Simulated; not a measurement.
Reactions of CH6AlNO (`C[NH][AlH][OH]`).

Computed with an electronic-structure code on PBE0-D4/def2-TZVP structures; ΔE is electronic, products minus reactants. CCSD(T)/CBS adds triple-zeta CCSD(T) − MP2 to the extrapolated MP2 energy (def2 sets, frozen cores). This one scheme is used for every species. DFT in def2-TZVPP. B3LYP here is the variant with VWN-RPA as its local correlation; programs differ in this. Elements past krypton have def2 core potentials. For Sb outer-core shells are correlated without core-valence functions, which leaves a few kJ/mol of doubt a bond. One conformer a species, not always the lowest.

```csv
reaction,B3LYP-D4 (kJ/mol),PBE0-D4 (kJ/mol),ωB97X-V (kJ/mol),CCSD(T)/CBS(def2) (kJ/mol)
`C[NH][AlH][OH]` + `[Cl][SbH2]` → `[OH][AlH][SbH][Cl]` + CH₃NH₂,31,19,31,27
`C[NH][AlH][OH]` + `C=CCF` → `C/C=C/CF` + `[NH2][AlH][OH]`,-52,-56,-54,-56
`C[NH][AlH][OH]` + `OCF` → `[OH][AlH][O]CF` + CH₃NH₂,-55,-50,-55,-53
`C[NH][AlH][OH]` + `Cl[SiH]1[SiH2][SiH2]1` → `C[Si]1(Cl)[SiH2][SiH2]1` + `[NH2][AlH][OH]`,-91,-93,-90,-95
`C[NH][AlH][OH]` + `C=C` → `C=[CH][AlH][OH]` + CH₃NH₂,85,79,82,84
`C[NH][AlH][OH]` + H₂S → `[OH][AlH][SH]` + CH₃NH₂,-21,-30,-25,-25
```

Largest T1 diagnostic: 0.014, for `[OH][AlH][SbH][Cl]`.

Wall-clock times of runs on species here (3 to 12 atoms): PBE0-D4/def2-TZVPP single point (15 runs), 0.25 to 12 s each; PBE0-D4/def2-TZVP vibrational analysis (14 runs), 2.9 s to 6.6 min each. They ran on 2 to 4 threads of various AMD EPYC and Arm Neoverse processors (where recorded). Some hosts were shared with other jobs. The program was a development build.
